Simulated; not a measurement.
Values are calculated unless marked as measured or tabulated.
At, configuration [Hg] 6p5. Level of theory: Dirac Kohn-Sham, LDA (Slater exchange, Perdew-Wang correlation), spin-unpolarised, spherical densities, finite nucleus; open shells fill j = l - 1/2 first; Fermi nuclear charge, rms radius 5.5391 fm (a radial shooting solver on a logarithmic mesh with Libxc functionals).

Unscreened Slater integrals over Kohn-Sham orbitals (cm^-1). Large and small components are both included.

integral          value
F0(6p3/2,6p3/2)   71838
F2(6p3/2,6p3/2)   38134
F0(6p3/2,6p1/2)   76917
G2(6p3/2,6p1/2)   39218
F0(6p3/2,6s1/2)   82320
G1(6p3/2,6s1/2)   46246
F0(6p3/2,5d5/2)   90414
F2(6p3/2,5d5/2)   26117
G1(6p3/2,5d5/2)  8548.2
G3(6p3/2,5d5/2)  7557.0
F0(6p1/2,6p1/2)   83530
F0(6p1/2,6s1/2)   90922
G1(6p1/2,6s1/2)   59981
F0(6p1/2,5d5/2)  103000
G3(6p1/2,5d5/2)   12540
F0(6s1/2,6s1/2)  101080
F0(6s1/2,5d5/2)  120000
G2(6s1/2,5d5/2)   24016
F0(5d5/2,5d5/2)  173380
F2(5d5/2,5d5/2)   91080
F4(5d5/2,5d5/2)   61217

The calculation behind this needed 0.16 s (wall time) on one thread of Intel Xeon Platinum 8375C. The host was shared with other jobs.
